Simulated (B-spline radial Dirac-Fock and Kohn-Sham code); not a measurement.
# X-ray scattering factor of Th⁷⁹⁺

System: thorium as Th⁷⁹⁺, [Ne] 3s1.

Method: relativistic Hartree-Fock (Dirac-Fock) wave functions, averaged over the configuration. Computed with an atomic code on a B-spline grid. f₀ is the Fourier transform of the spherical electron density, S the Waller-Hartree incoherent function, and s = sin θ/λ.

```tsv
s (Å⁻¹)	f₀	S
0	11.000	0.000
0.05	10.999	0.001
0.1	10.996	0.006
0.15	10.991	0.013
0.2	10.985	0.023
0.25	10.976	0.036
0.3	10.966	0.052
0.35	10.953	0.070
0.4	10.939	0.092
0.45	10.923	0.115
0.5	10.905	0.142
0.6	10.864	0.202
0.7	10.816	0.272
0.8	10.761	0.350
0.9	10.699	0.436
1	10.631	0.529
1.1	10.557	0.629
1.2	10.478	0.733
1.4	10.303	0.955
1.6	10.110	1.190
1.8	9.901	1.430
2	9.680	1.674
2.5	9.088	2.277
3	8.469	2.861
3.5	7.852	3.428
4	7.254	3.981
5	6.141	5.041
6	5.155	5.991
```

f₀ starts at the number of electrons, 11, and has fallen to half at s ≈ 5.65 Å⁻¹. The sum of ⟨r²⟩ over the electrons is 0.05209 bohr².
